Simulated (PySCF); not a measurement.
B(H)3(HNMe2) cation (C2H10BN), SMILES B.CNC (of its parts, which are bonded in the computed structure), charge +1, multiplicity 2. Atoms are numbered in the order given.

```xyz
14

B      1.1678     0.3234     0.9000
H      2.1826    -0.4330     0.6650
H      2.0846     0.5925     0.0381
H      1.1422     0.9306     1.9231
C     -0.0045    -1.1472    -0.8530
N     -0.1531    -0.1596     0.2664
C     -0.9982     1.0257    -0.1366
H     -0.9982    -1.4581    -1.2001
H      0.5373    -0.6669    -1.6785
H      0.5540    -2.0217    -0.4955
H     -0.6663    -0.6300     1.0250
H     -1.9768     0.6657    -0.4805
H     -0.4897     1.5587    -0.9501
H     -1.1202     1.6911     0.7270
```
Charge +1, spin multiplicity 2.

Geometry optimised at B3LYP-D3(BJ)/def2-SVP. The spin state was assumed, not searched. The isomer is the one that the SMILES or the coordinates give; other isomers of the formula were not compared.

All values below come from PBE0/pcH-1 (PySCF).

Unrestricted Kohn–Sham, ⟨S²⟩ = 0.752. Hyperfine tensors hold the contact and dipolar terms, without spin-orbit corrections.

**Question.** Estimate the hyperfine couplings. (Estimate from the structure and the level; the computed values follow.)

**Answer.** 
```tsv
nucleus	A(iso) (MHz)	A(iso) (G)	dipolar principal values (MHz)
11B no. 1	9.3	3.3	-34.6, -31.1, 65.7
1H no. 2	479.7	171.2	-18.1, -15.1, 33.3
1H no. 3	465.0	165.9	-18.2, -14.7, 32.8
1H no. 4	-45.7	-16.3	-16.3, -1.8, 18.1
13C no. 5	0.5	0.2	-1.1, -0.4, 1.5
14N no. 6	-5.3	-1.9	-0.7, -0.4, 1.0
13C no. 7	19.0	6.8	-2.2, -2.1, 4.3
1H no. 8	0.1	0.0	-1.5, -1.4, 2.9
1H no. 9	-0.9	-0.3	-3.0, -2.6, 5.6
1H no. 10	0.0	0.0	-3.4, -2.5, 6.0
1H no. 11	23.4	8.4	-4.2, -3.3, 7.5
1H no. 12	11.9	4.3	-1.8, -1.2, 3.0
1H no. 13	-0.8	-0.3	-3.8, -1.9, 5.7
1H no. 14	0.1	0.0	-2.9, -2.2, 5.1
```
